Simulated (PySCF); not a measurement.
Q: What does the PBE0-D3(BJ)/def2-SVP structure of InChI=1S/C3H5F3O/c1-2(7)3(4,5)6/h2,7H,1H3/t2-/m0/s1 look like in three dimensions?

A: 
```xyz
12
C3H5F3O angstrom
C      1.3476   -0.0046   -0.4001
C     -0.1202    0.3419   -0.3111
O     -0.2518    1.5783    0.3236
C     -0.9045   -0.7169    0.4543
F     -0.9396   -1.8705   -0.2175
F     -2.1734   -0.3071    0.6247
F     -0.4001   -0.9598    1.6613
H      1.4935   -0.9811   -0.8814
H      1.8672    0.7646   -0.9867
H      1.7842   -0.0294    0.6082
H     -0.5655    0.3475   -1.3270
H     -1.1892    1.7989    0.3671
```

Orientation and origin are arbitrary. Atoms count from 1 in this order. H12 on O3 lies 2.34 Å from F6, 4 bonds away (angle at H 102°; Bondi radii sum to 2.67 Å). Of the pairs four or more bonds apart, those above aside, F7···H10 is among the closest relative to their van der Waals radii: 2.60 Å, 97 % of the sum of Bondi's values. O3 (alcohol oxygen) is bent (angle 108.4°).

Bonds between heavy atoms (Å): C1–C2 1.511, C2–O3 1.396, C2–C4 1.524, C4–F5 1.335, C4–F6 1.344, C4–F7 1.331.

Theory: PBE0-D3(BJ)/def2-SVP geometry optimisation, gas phase in PySCF 2.14.0.

Point group: C1 (no symmetry element, even within 0.4 Å). Whether it is a minimum is left open (no frequencies). One conformer, not necessarily the lowest (C1–C2–O3–H 179°).

Time and hardware: the PBE0-D3(BJ)/def2-SVP geometry optimisation behind this (12 atoms in its input) needed 40 s on one thread (processor not recorded).
